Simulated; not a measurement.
The gradient vanishes at this geometry of CH3AlO (point group Cs).

```xyz
6

C     -0.9752    -0.4413     0.1267
O     -1.6673    -0.0364     1.0506
Al     0.8864     0.3676    -0.1538
H     -1.3996    -1.2528    -0.5384
H      1.3391     1.5008     0.8690
H      1.8165    -0.1379    -1.3542
```
Charge 0, spin multiplicity 1.

Task: Is this stationary point a minimum or a saddle point for PBE/def2-TZVP, restricted as run? Give the evidence from the Hessian.

Result: First-order saddle, 76i cm⁻¹. Modes (cm⁻¹): 76i, 199, 440, 471, 612, 746 (the lowest ones). The lowest imaginary mode moves mainly H6, H5. Stepping along it and relaxing lowers the energy by 0.313 eV: it rearranges (formed O2–Al3), and the point group is then Cs (minimum). Another start of this set ends 1.91 eV lower than the final point (C[O][Al]; C3v). At the first point: The multiplicity was held at 1; other spin states were not compared, and one may lie lower.
